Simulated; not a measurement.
Consider the formal exchange of groups at the Sc–F bond: `[OH][Sc]([OH])[F]` + `[SiH3]O/C=C\Br` → `[OH][Sc]([OH])[O][SiH3]` + `F/C=C/Br`.

Gas-phase electronic energies from the program, PBE0-D4/def2-TZVP geometries. CBS: MP2 limit from def2 TZ/QZ plus the TZ coupled-cluster correction, frozen cores. Double bonds are as drawn, so ΔE can hold a change between cis and trans. Functionals use def2-TZVPP. For Br, Sc outer-core shells are correlated without core-valence functions, which leaves a few kJ/mol of doubt a bond. Scalar relativity is left out up to krypton. Each species was taken in one conformer, which may not be the lowest.

`[OH][Sc]([OH])[F]`:

```xyz
6

O    -0.072   -1.637   -0.404
Sc   -0.115    0.019    0.445
O     0.292    1.605   -0.440
F    -0.582    0.093    2.241
H    -0.034   -2.455   -0.888
H     0.511    2.375   -0.954
```

`[SiH3]O/C=C\Br`:

Z-matrix (Å, degrees):
```
Si
O 1 1.658
H 1 1.478 2 105.9
H 1 1.484 2 110.4 3 120.0
H 1 1.487 2 109.1 3 -120.0
C 2 1.343 1 125.6 3 161.4
C 6 1.326 2 123.9 1 163.1
H 6 1.090 2 117.1 1 -18.2
Br 7 1.870 6 123.2 2 -1.2
H 7 1.079 6 121.4 2 178.4
```

`[OH][Sc]([OH])[O][SiH3]`:

Cartesian coordinates in Å:
```
O 2.588 -0.842 -0.293
Sc 0.751 -1.055 -0.065
O -0.038 -2.738 0.064
O -0.351 0.492 0.037
Si -1.292 1.813 0.117
H 3.531 -0.783 -0.410
H -0.389 -3.621 0.125
H -2.076 1.977 -1.140
H -2.251 1.714 1.253
H -0.473 3.043 0.313
```

`F/C=C/Br`:

Z-matrix (Å, degrees):
```
C
C 1 1.319
F 1 1.333 2 120.7
H 1 1.083 2 125.7 3 -180.0
Br 2 1.870 1 121.2 3 180.0
H 2 1.081 1 123.0 3 -0.0
```

```
             level  ΔE (kJ/mol)  difference from CCSD(T)/CBS
            PBE-D4         52.0                         11.6
           ωB97M-V         46.5                          6.1
               PBE         49.8                          9.4
     HF/def2-TZVPP         36.9                         -3.5
   CCSD/def2-TZVPP         41.0                          0.6
CCSD(T)/def2-TZVPP         42.1                          1.7
     HF/def2-QZVPP         37.1                         -3.3
      HF/CBS(def2)         37.1                         -3.3
     MP2/CBS(def2)         46.1                          5.7
    CCSD/CBS(def2)         39.3                         -1.1
       CCSD(T)/CBS         40.4                            0
```

Largest T1 diagnostic among the species: 0.016.

The D4 term adds +3.5 kJ/mol with B3LYP and +1.9 kJ/mol with PBE0; it sums over pairs of atoms, weighted by their polarisabilities, and B3LYP, whose exchange is more repulsive, gets the larger term. In def2-TZVPP, CCSD(T) changes the Hartree–Fock value by +5.2 kJ/mol (the triples alone add +1.1 kJ/mol) and MP2 changes it by +10.9 kJ/mol.

B3LYP here is the variant with VWN-RPA as its local correlation; programs differ in this.

CCSD(T)/CBS has its own doubt, a few kJ/mol and more with outer-core shells, so smaller differences from it don't rank the levels.

Wall times of runs on species here (6 to 10 atoms): PBE-D4/def2-TZVPP single point (4 runs), 1.6 to 2.9 s each; PBE0-D4/def2-TZVPP single point (4 runs), 2.3 to 3.6 s each; B97M-V/def2-TZVPP single point (3 runs), 5.5 to 11 s each; MP2/def2-QZVPP single point (4 runs), 13 to 23 s each; PBE0-D4/def2-TZVP vibrational analysis (3 runs), 85 s to 1.8 min each; CCSD(T)/def2-TZVPP single point (4 runs), 81 s to 2.3 min each. They ran on 2 to 4 threads of Arm Neoverse V1 or Intel Xeon Platinum 8559C (where recorded). Some hosts were shared, and the program was a development build.
